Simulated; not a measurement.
Input:

```yaml
crystal:
  periodic: [false, false, false]
  atoms:
    - { symbol: Ge, position_ang: [-0.5978, 0.8428, -0.4659] }
    - { symbol: B, position_ang: [0.3686, -0.2644, 0.8297] }
    - { symbol: Se, position_ang: [2.35286, -0.0189, 1.01913] }
    - { symbol: H, position_ang: [-2.0764, 0.5285, -0.427] }
    - { symbol: H, position_ang: [-0.1016, 0.6326, -1.9259] }
    - { symbol: H, position_ang: [-0.4641, 2.3967, -0.105] }
    - { symbol: H, position_ang: [-0.22086, -1.04641, 1.52783] }
    - { symbol: H, position_ang: [2.09207, 1.07579, 2.14346] }
basis:
  gaussian: { orbitals: def2-SVPD }
hamiltonian:
  xc: { name: BHLYP }
  dispersion: d4
relax:
  f_tol: 0.015
  max_steps: 40
```

Command:

```bash
$ dft run input.yaml --threads 2 --pin off --max-ram 3072MiB --backend cpu --events-out ev --progress --plain --runs-dir out
```

Hardware: 2 threads of Arm Neoverse V1, on a shared host.

**Question.** Roughly how long does this run take, and how much memory?

**Answer.** 110 s, with a peak of 0.38 GiB, for 19 ionic steps.
